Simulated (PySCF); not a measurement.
Orbital energies and ionisation energy

Species: CH₁₂Si₄.
Structure used (PBE0-D3(BJ)/def2-SVP), in Å, numbered top down from 1:
```
atom  x, y, z in Å
Si1    1.8446    0.9125    1.3719
C2     1.7187   -0.8051    0.6146
Si3    0.2173   -1.0742   -0.4979
Si4   -1.7843   -0.4542    0.5752
Si5   -2.2045    1.8426    0.3375
H6     3.1599    1.1062    2.0566
H7     1.6945    1.9633    0.3181
H8     0.7530    1.0977    2.3773
H9     1.6811   -1.5432    1.4342
H10    2.6294   -1.0188    0.0293
H11    0.3554   -0.2455   -1.7382
H12    0.1322   -2.5103   -0.9155
H13   -1.7319   -0.8290    2.0254
H14   -2.9270   -1.1933   -0.0528
H15   -2.1888    2.1880   -1.1182
H16   -3.5453    2.1967    0.8986
H17   -1.1620    2.6579    1.0311
```

Level: PBE0/def2-SVPD (PySCF). Frontier orbitals with their largest atomic shares (Löwdin; up to four atoms above 4 %):

```csv
orbital,ε (eV),main atoms
HOMO−3,-9.24,"C2 17 %, Si1 15 %, Si3 12 %, H11 10 %"
HOMO−2,-8.83,"C2 28 %, Si1 17 %, Si3 17 %, H6 13 %"
HOMO−1,-8.51,"Si4 31 %, Si5 17 %, Si3 12 %, H14 10 %"
HOMO,-7.82,?
LUMO,-0.42,"Si3 19 %, Si4 18 %, Si5 12 %, Si1 10 %"
LUMO+1,-0.06,"Si3 22 %, Si4 21 %, Si5 13 %, H16 6 %"
LUMO+2,0.30,"Si4 20 %, Si5 18 %, Si3 12 %, H13 8 %"
```

Task: What vertical ionisation energy does ΔSCF give, and how far is −ε(HOMO) from it?

Result: ΔSCF: 9.51 eV (918 kJ/mol; threshold wavelength 130 nm); ⟨S²⟩ of the doublet left behind is 0.757, against 0.75 for a pure doublet. −ε(HOMO) is 7.82 eV, 1.69 eV below it. For the exact functional −ε(HOMO) would equal the first vertical ionisation energy; PBE0 (global hybrid, 25 % exact exchange) falls short of its own ΔSCF value by 18 %.

Task: On which atoms does the HOMO lie?

Result: Si4 (SiH2 silicon) 32 %, Si3 (SiH2 silicon) 22 %, Si5 (SiH3 silicon) 18 %, H12 (Si–H hydrogen) 6 %, so no atom holds as much as 40 %. The HOMO−1 lies 0.69 eV lower.

Task: What kinetic energy would electrons from this vertical process carry with Lyman-α light (10.199 eV)?

Result: 10.20 − 9.51 = 0.69 eV.

Task: What total energies stand behind the ΔSCF value?

Result: E(N) = -1202.35447 Eh and E(N − 1) = -1202.00489 Eh at the same geometry, 0.34958 Eh apart.

Task: With α = 130.8 au, estimate the like-pair dispersion coefficient by London's formula C6 = (3/4)α²I.

Result: I = 0.3496 Eh, so C6 ≈ 4480 au, a rough estimate.

Task: Shift the occupied levels rigidly so that −ε(HOMO) equals the ΔSCF value. What binding energies result?

Result: The shift is +1.69 eV: HOMO 9.51, HOMO−1 10.20, HOMO−2 10.52, HOMO−3 10.93 eV. A rigid shift is only a rough guide to the deeper ionisations.

The structure is a single PBE0-D3(BJ)/def2-SVP conformer in the gas phase; no vibrational or solvent corrections.

Time and hardware: the TDDFT PBE0/def2-SVPD run behind this (17 atoms in its input) took 8.7 min on one thread of Intel Xeon at 2.5 GHz, with a peak memory of 0.88 GiB. The host was shared with other jobs, which can slow a run.
